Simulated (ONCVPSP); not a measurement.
# Scattering properties, ONCV potential for gallium

```json
{
 "Element": "Ga",
 "Generator": "ONCVPSP 4.0.1",
 "Type": "optimised norm-conserving Vanderbilt (ONCV)",
 "Functional": "PBE",
 "Relativity": "scalar-relativistic",
 "Frozen core": "[Ar] 3d10",
 "Valence charge": "3",
 "Reference configuration": "4s2 4p1",
 "Partial waves": "4s: rc 2.10 bohr, ncon 4, nbas 7, qcut 2.6 1/bohr, 1 projector; 4p: rc 1.80 bohr, ncon 4, nbas 8, qcut 4 1/bohr, 2 projectors, debl 1 Ha",
 "Local potential": "polynomial inside 1.75 bohr (lpopt 5, dvloc0 0 Ha)",
 "Core correction": "Teter function, fcfact 4, rcfact 1.25"
}
```

The phase is arctan(r·R′/R) of the radial function R(r), unwrapped; energies in Ha, scanned from -2 to 5 Ha. A pole is an energy at which the radial function vanishes at the test radius. The pseudo phase is shifted by a multiple of π to meet the all-electron one at the reference energy, and phase errors are pseudo minus all-electron; the curves can meet again beyond the range given. Levels narrower than the energy grid can be missing from the lists of poles.

| channel | radius (bohr) | reference energy (Ha) | poles, all-electron | poles, pseudo | unbroken range about the reference energy with phases within 0.05 rad | phase error 1 Ha above the reference energy (rad) |
| --- | --- | --- | --- | --- | --- | --- |
| s | 2.13 | -0.33 | 0.96 | 0.68, 2.01 | below 0.6 | -0.057 |
| p | 1.82 | -0.09 | 2.90 | 2.77 | below 3.4 | +0.000 |

Phases in the p channel:

| E (Ha) | all-electron | pseudo |
| --- | --- | --- |
| -1.98 | 1.167 | 1.159 |
| -1.80 | 1.135 | 1.129 |
| -1.62 | 1.097 | 1.092 |
| -1.44 | 1.051 | 1.047 |
| -1.26 | 0.994 | 0.991 |
| -1.08 | 0.922 | 0.920 |
| -0.90 | 0.828 | 0.826 |
| -0.72 | 0.703 | 0.702 |
| -0.54 | 0.534 | 0.533 |
| -0.36 | 0.307 | 0.307 |
| -0.18 | 0.024 | 0.024 |
| 0.00 | -0.285 | -0.285 |
| 0.18 | -0.569 | -0.569 |
| 0.36 | -0.795 | -0.795 |
| 0.54 | -0.964 | -0.964 |
| 0.72 | -1.089 | -1.089 |
| 0.90 | -1.183 | -1.183 |
| 1.08 | -1.256 | -1.256 |
| 1.26 | -1.314 | -1.314 |
| 1.44 | -1.361 | -1.361 |
| 1.62 | -1.400 | -1.401 |
| 1.80 | -1.433 | -1.434 |
| 1.98 | -1.462 | -1.464 |
| 2.16 | -1.487 | -1.491 |
| 2.34 | -1.510 | -1.516 |
| 2.52 | -1.531 | -1.539 |
| 2.70 | -1.550 | -1.562 |
| 2.88 | -1.569 | -1.586 |
| 3.06 | -1.586 | -1.611 |
| 3.24 | -1.603 | -1.639 |
| 3.42 | -1.620 | -1.674 |
| 3.60 | -1.638 | -1.719 |
| 3.78 | -1.655 | -1.786 |
| 3.96 | -1.674 | -1.905 |
| 4.14 | -1.694 | -2.188 |
| 4.32 | -1.715 | -3.108 |
| 4.50 | -1.739 | -4.066 |
| 4.68 | -1.767 | -4.364 |
| 4.86 | -1.799 | -4.485 |

The ONCVPSP run behind this took 3.2 s of wall time on one thread (processor not recorded).
